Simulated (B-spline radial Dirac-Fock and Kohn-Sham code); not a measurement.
Method: Dirac-Fock energy differences between relaxed states, corrected for Breit and QED terms. Computed with a radial B-spline solver. Two-hole levels are in intermediate coupling, intensities from independent-particle Coulomb rates.

Q: These computed lines form the K-LL Auger spectrum of a free neutral atom. Which element, and how are the lines assigned?

```
kinetic energy (eV)  relative intensity
            90343.1                  67
            91315.6                 100
            91377.3                  21
            92160.9                   8
            97719.8                  33
            97846.6                  11
            98686.3                  94
           105083.3                   2
           105157.7                  23
```

A: No ([Rn] 5f14 7s2). From low to high energy: K-L1L1 ¹S0, K-L1L2 ³P1, K-L1L2 ³P0, K-L2L2 ³P0, K-L1L3 ¹P1, K-L1L3 ³P2, K-L2L3 ¹D2, K-L3L3 ¹S0, K-L3L3 ³P2. The labels give the leading jj configuration and the leading LS term by weight; in heavy atoms the literature often keeps the label of the LS limit instead.
